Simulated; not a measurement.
Consider the redistribution: `C[Se][Ti]([F])([F])[Se]C` + `BO` → `B[Se]C` + `C[Se][Ti]([OH])([F])[F]`.

Program: an electronic-structure code. Geometries: PBE0-D4/def2-TZVP. ΔE: electronic, gas phase. CBS: MP2 limit from def2 TZ/QZ plus the TZ coupled-cluster correction, frozen cores. This one scheme is used for every species. DFT in def2-TZVPP. B3LYP here is the variant with VWN-RPA as its local correlation; programs differ in this. For Se, Ti outer-core shells are correlated without core-valence functions, which leaves a few kJ/mol of doubt a bond. Scalar relativity is left out up to krypton. Each species was taken in one conformer, which may not be the lowest.

| level | ΔE (kJ/mol) | difference from CCSD(T)/CBS |
| --- | --- | --- |
| PBE-D4 | 20.4 | -5.0 |
| r2SCAN-D4 | 18.7 | -6.7 |
| PBE0-D4 | 20.9 | -4.5 |
| B3LYP-D4 | 25.9 | 0.5 |
| ωB97X-V | 12.2 | -13.2 |
| ωB97M-V | 17.9 | -7.5 |
| B2PLYP | 28.5 | 3.1 |
| PBE | 14.8 | -10.6 |
| r2SCAN | 17.0 | -8.4 |
| PBE0 | 15.5 | -9.9 |
| B3LYP | 16.9 | -8.5 |
| HF/def2-TZVPP | 8.8 | -16.6 |
| MP2/def2-TZVPP | 35.9 | 10.5 |
| SCS-MP2/def2-TZVPP | 30.8 | 5.4 |
| CCSD/def2-TZVPP | 15.5 | -9.9 |
| CCSD(T)/def2-TZVPP | 24.1 | -1.3 |
| HF/def2-QZVPP | 9.5 | -15.9 |
| MP2/def2-QZVPP | 36.9 | 11.5 |
| SCS-MP2/def2-QZVPP | 31.4 | 6.0 |
| HF/CBS(def2) | 9.6 | -15.8 |
| MP2/CBS(def2) | 37.2 | 11.8 |
| CCSD/CBS(def2) | 16.8 | -8.6 |
| CCSD(T)/CBS | 25.4 | 0 |

Largest T1 diagnostic among the species: 0.022, so the coupled-cluster value is less sure than usual.

In def2-TZVPP, CCSD(T) changes the Hartree–Fock value by +15.4 kJ/mol (the triples alone add +8.7 kJ/mol) and MP2 changes it by +27.1 kJ/mol. The D4 term adds +9.0 kJ/mol with B3LYP and +5.5 kJ/mol with PBE0; it sums over pairs of atoms, weighted by their polarisabilities, and B3LYP, whose exchange is more repulsive, gets the larger term.

CCSD(T)/CBS has its own doubt, a few kJ/mol and more with outer-core shells, so smaller differences from it don't rank the levels.

Wall times of runs on species here (5 to 13 atoms): PBE-D4/def2-TZVPP single point (4 runs), 0.75 to 3.4 s each on 2 to 4 threads, plus one NVIDIA H100 GPU for 2 of the runs; PBE0-D4/def2-TZVP vibrational analysis (3 runs), 13 s to 3.3 min each on 2 to 4 threads, plus one NVIDIA H100 GPU for one of the runs. The processor was AMD EPYC 7R13 (where recorded). Some hosts and some GPUs were shared with other jobs. The program was a development build.
